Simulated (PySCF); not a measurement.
Compound: C₃H₁₁NSi₂.
Numbering: `[CH3:1][NH:2][SiH:3]1[CH2:4][SiH2:5][CH2:6]1`

Geometry (GFN2-xTB, Å), atoms numbered from 1 in this order:
```xyz
17
C3H11NSi2 angstrom
C      2.6807   -0.2621   -0.2329
N      1.4757    0.5220   -0.3478
Si     0.1187    0.2554    0.6750
C     -1.3511    1.3305    0.0979
Si    -2.3682   -0.2193   -0.3723
C     -0.8753   -1.2979    0.1578
H      3.2245   -0.2596   -1.1795
H      2.4060   -1.2859    0.0089
H      3.3512    0.1051    0.5526
H      1.6747    1.4722   -0.6223
H      0.3986    0.3183    2.1214
H     -1.7922    1.9367    0.8828
H     -1.1383    1.9987   -0.7314
H     -3.5589   -0.4140    0.4599
H     -2.7339   -0.3177   -1.7872
H     -1.0882   -1.9999    0.9592
H     -0.4311   -1.8704   -0.6521
```

Definitions: NICS(0) = −σiso at the ring centroid; NICS(1) = −σiso and NICS(1)zz = −σzz at ±1 Å along the ring normal z. Level: GIAO PBE0/pcSseg-1 (PySCF, non-relativistic, gas phase) on the GFN2-xTB geometry, one conformer.

Ring bond lengths (Å), with Mayer bond orders in brackets: Si3–C4 1.910 (0.91), C4–Si5 1.912 (0.92), Si5–C6 1.917 (0.92), C6–Si3 1.915 (0.88).

**Question.** Give the NICS values of each ring in ppm.

**Answer.** 
| ring | type | NICS(0) | NICS(1), two faces | NICS(1)zz, two faces | rms pucker (Å) | centre to ring atoms, mean (Å) |
| --- | --- | --- | --- | --- | --- | --- |
| Si3–C4–Si5–C6 | 4-membered ring with 2 Si; formal bonds all single | 0.9 | -0.5 / -1.4 | 6.3 / 3.8 | 0.01 | 1.35 |

**Question.** What can be read from them?

**Answer.** 
- Si3–C4–Si5–C6: mean NICS(1)zz 5.1 ppm, deshielded. Si3, C4, Si5, C6 have four or more neighbours, so the value isn't read as a sign of a π ring current.

**Question.** How shielded are the nuclei of the rings and their hydrogens (means over atoms taken as equivalent)?

**Answer.** 
```json
{"atoms": "Si3", "environment": "SiH silicon", "σ isotropic (ppm)": "356.7", "principal values of the symmetric part, first atom (ppm)": "324.0, 357.4, 388.6"}
{"atoms": "C4 (×2)", "environment": "sp3 carbon bound to silicon", "σ isotropic (ppm)": "187.4", "principal values of the symmetric part, first atom (ppm)": "171.3, 191.0, 204.0"}
{"atoms": "Si5", "environment": "SiH2 silicon", "σ isotropic (ppm)": "390.4", "principal values of the symmetric part, first atom (ppm)": "361.4, 379.5, 430.3"}
{"atoms": "H11", "environment": "Si–H hydrogen", "σ isotropic (ppm)": "26.04", "principal values of the symmetric part, first atom (ppm)": "22.5, 24.5, 31.1"}
{"atoms": "H12 (×2)", "environment": "methylene hydrogen", "σ isotropic (ppm)": "31.29", "principal values of the symmetric part, first atom (ppm)": "27.1, 28.2, 38.6"}
{"atoms": "H13 (×2)", "environment": "methylene hydrogen", "σ isotropic (ppm)": "31.30", "principal values of the symmetric part, first atom (ppm)": "27.4, 28.9, 38.0"}
{"atoms": "H14", "environment": "Si–H hydrogen", "σ isotropic (ppm)": "26.91", "principal values of the symmetric part, first atom (ppm)": "23.9, 24.8, 32.0"}
{"atoms": "H15", "environment": "Si–H hydrogen", "σ isotropic (ppm)": "26.87", "principal values of the symmetric part, first atom (ppm)": "23.7, 24.5, 32.4"}
```

Hardware: an Arm Neoverse V1 with one thread, no GPU, shared host with 32 logical CPUs at a one-minute load of 27. Cost: 41 s wall (grids of density and orbitals included), 0.78 GiB resident at most. This is the whole shielding run at PBE0/pcSseg-1, SCF included.
